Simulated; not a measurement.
## Relative stability

The two ends of one reaction step of CH$_{6}$ClNSi, singlet (PBE0-D4/def2-TZVP).

A:

```xyz
10
angstrom
Si -0.7007 0.0038 -1.8123
Cl 1.4295 0.0074 -2.1555
H -1.3551 0.8541 0.4560
N -0.4329 0.6371 0.0867
C 0.3074 -0.2320 1.0179
H -0.7703 -1.4243 -1.2743
H 0.0491 1.5270 -0.0161
H -0.2585 -1.1515 1.1534
H 0.4667 0.2545 1.9830
H 1.2648 -0.4759 0.5612
```

B:

```
10
angstrom
Si -0.6634 0.0957 -1.2030
Cl 0.8801 -0.1023 -2.5750
H -1.5588 1.1481 -1.7297
N -0.1758 0.5494 0.3580
C 0.5719 -0.3108 1.2535
H -1.2901 -1.2428 -1.1361
H -0.0487 1.5326 0.5419
H 0.3122 -1.3537 1.0567
H 0.3153 -0.1031 2.2957
H 1.6573 -0.2131 1.1379
```

Computed with an electronic-structure code (basis: def2-TZVPP); correlated methods freeze the cores. B3LYP uses VWN-RPA correlation.

Problem. Which structure is lower at CCSD(T), and by how much? (An estimate is asked for; the value comes from the calculation.)

Solution. By the calculation: B, by 131.1 kJ/mol (electronic energy, against the other). By their contacts, A is CH₆ClNSi ([CH3][NH2][SiH][Cl]) and B is CH₆ClNSi ([CH3][NH][SiH2][Cl]).

All methods give the same order:

```csv
method,E(B) − E(A) (kJ/mol)
SPW92,-116.0
PBE-D4,-117.2
BLYP-D4,-119.1
r2SCAN-D4,-137.7
B97M-V,-128.1
PBE0-D4,-127.8
B3LYP-D4,-128.9
r2SCAN0-D4,-140.8
BHLYP-D4,-140.7
CAM-B3LYP-D4,-137.5
wB97X-V,-139.4
wB97M-V,-126.4
B2PLYP,-137.2
PBE-QIDH,-140.3
RPA on PBE,-124.8
HF,-157.2
MP2,-142.4
CCSD,-134.4
CCSD(T),-131.1
```

The T1 diagnostic stays at or below 0.011.

Labels in which every atom is bracketed show which atoms are joined, not bond orders.

For scale, one of the runs: CCSD(T)/def2-TZVPP, 230 basis functions, launched by `dft run in.yaml --threads 4 --pin off --events-out ev --progress --plain --max-ram 9574MiB`. Time: 75 s of wall clock on 4 CPU threads of an Arm Neoverse V1; the host was shared. Peak host memory: 3.8 GiB.
